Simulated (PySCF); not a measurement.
Isomers of C2H11PSSi2. Method used: TDDFT CAM-B3LYP/def2-SVPD, vertical, gas phase, core orbitals frozen in the response in PySCF 2.14.0, density-fitted response routines. Geometries: GFN2-xTB; one conformer of each isolated species. Triplets are in the Tamm–Dancoff approximation. 'Strongest' means the level of largest summed f among the lowest 8 singlets; it needn't be the same kind of state in each.

Question: Rank by computed lowest singlet excitation energy, highest first.
A. `CCS[SiH2]P[SiH3]`
B. `C(C)[SiH2]S[SiH2]P`
C. `C[C@@H]([SiH3])S[SiH2]P`
D. `[SiH2]([C@@H]([SiH3])SC)P`
E. `[Si@]([SiH3])(C)(P)SC`

Answer: B (5.98 eV), A (5.60 eV), C (5.39 eV), D (5.26 eV), E (5.06 eV).

| SMILES | S1 (eV) | first f ≥ 0.01 (nm) | HOMO (eV) | T1 (eV) | LUMO (eV) | f (strongest) | S1 mainly |
| --- | --- | --- | --- | --- | --- | --- | --- |
| CC[SiH2]S[SiH2]P | 5.98 | 207 | -8.31 | 5.61 | 0.83 | 0.09 | H→L+1 (72%) |
| CCS[SiH2]P[SiH3] | 5.60 | 201 | -8.14 | 5.26 | 0.74 | 0.08 | H→L (57%) |
| C[C@@H]([SiH3])S[SiH2]P | 5.39 | 211 | -8.15 | 5.00 | 0.67 | 0.08 | H→L (67%) |
| CS[C@H]([SiH3])[SiH2]P | 5.26 | 210 | -7.66 | 4.81 | 0.85 | 0.03 | H→L+2 (57%) |
| CS[Si@](C)([SiH3])P | 5.06 | 245 | -7.82 | 4.71 | 0.50 | 0.19 | H→L (84%) |

H and L stand for HOMO and LUMO.

Without π bonds the low states are Rydberg-like; a valence basis with one diffuse set may place them up to an eV too high.

Run times: 5 timed runs behind this (TDDFT CAM-B3LYP/def2-SVPD; inputs of 17 atoms) took 75 s to 1.7 min of wall time each (median 96 s), on one thread of Arm Neoverse N1 or Arm Neoverse V1. The hosts were shared with other jobs, which can slow a run.
